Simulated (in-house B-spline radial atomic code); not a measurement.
Orbital energies and mean radii along the 29-electron series, configuration [Ar] 3d10 4s1. The effective charge is n√(-2ε), a non-relativistic measure. Computed with an all-electron radial atomic-structure program (B-spline basis): Dirac-Hartree-Fock, average of the configuration, finite nuclei.

For ions that NIST doesn't list, the configuration is carried over from the isoelectronic series.

| ion | Z | energy of 3d3/2 (Eh) | mean radius of 3d3/2 (bohr) | energy of 3s1/2 (Eh) | mean radius of 3s1/2 (bohr) | energy of 3p3/2 (Eh) | mean radius of 3p3/2 (bohr) | effective charge of 3d3/2 |
| --- | --- | --- | --- | --- | --- | --- | --- | --- |
| Bh78+ | 107 | -411.97 | 0.10729 | -530.48 | 0.11358 | -435.77 | 0.12572 | 86.113 |
| Hs79+ | 108 | -422.13 | 0.10598 | -545.44 | 0.1118 | -446.25 | 0.12425 | 87.169 |
| Mt80+ | 109 | -432.43 | 0.1047 | -560.73 | 0.11004 | -456.86 | 0.12281 | 88.225 |
| Ds81+ | 110 | ? | ? | ? | ? | ? | ? | ? |
| Rg82+ | 111 | ? | ? | ? | ? | ? | ? | ? |
| Cn83+ | 112 | -464.12 | 0.10101 | -608.83 | 0.1049 | -489.52 | 0.11867 | 91.402 |
| Fl85+ | 114 | -485.94 | 0.098667 | -642.86 | 0.10159 | -511.98 | 0.11604 | 93.525 |
| Mc86+ | 115 | -497.05 | 0.097529 | -660.53 | 0.099962 | -523.42 | 0.11476 | 94.588 |
| Lv87+ | 116 | -508.3 | 0.096413 | -678.62 | 0.098355 | -535 | 0.1135 | 95.652 |
| Ts88+ | 117 | ? | ? | ? | ? | ? | ? | ? |
| Og89+ | 118 | -531.22 | 0.094241 | -716.21 | 0.095192 | -558.58 | 0.11106 | 97.785 |

(1) Fill in the row of Ds81+.

(2) Fill in the row of Rg82+.

(3) Fill in the row of Ts88+.

(4) How does the screening of 3d3/2 change?

## Answers

(1) energy of 3d3/2 (Eh): -442.86; mean radius of 3d3/2 (bohr): 0.10345; energy of 3s1/2 (Eh): -576.38; mean radius of 3s1/2 (bohr): 0.10831; energy of 3p3/2 (Eh): -467.61; mean radius of 3p3/2 (bohr): 0.1214; effective charge of 3d3/2: 89.283.

(2) energy of 3d3/2 (Eh): -453.42; mean radius of 3d3/2 (bohr): 0.10222; energy of 3s1/2 (Eh): -592.42; mean radius of 3s1/2 (bohr): 0.10659; energy of 3p3/2 (Eh): -478.49; mean radius of 3p3/2 (bohr): 0.12002; effective charge of 3d3/2: 90.342.

(3) energy of 3d3/2 (Eh): -519.69; mean radius of 3d3/2 (bohr): 0.095317; energy of 3s1/2 (Eh): -697.18; mean radius of 3s1/2 (bohr): 0.096765; energy of 3p3/2 (Eh): -546.72; mean radius of 3p3/2 (bohr): 0.11227; effective charge of 3d3/2: 96.718.

(4) Z less the effective charge goes from 20.89 at Z = 107 to 20.22 at Z = 118.

Timing: 11 timed runs behind this needed 0.47 to 0.59 s of wall time each (median 0.53 s), on one thread (processor not recorded).
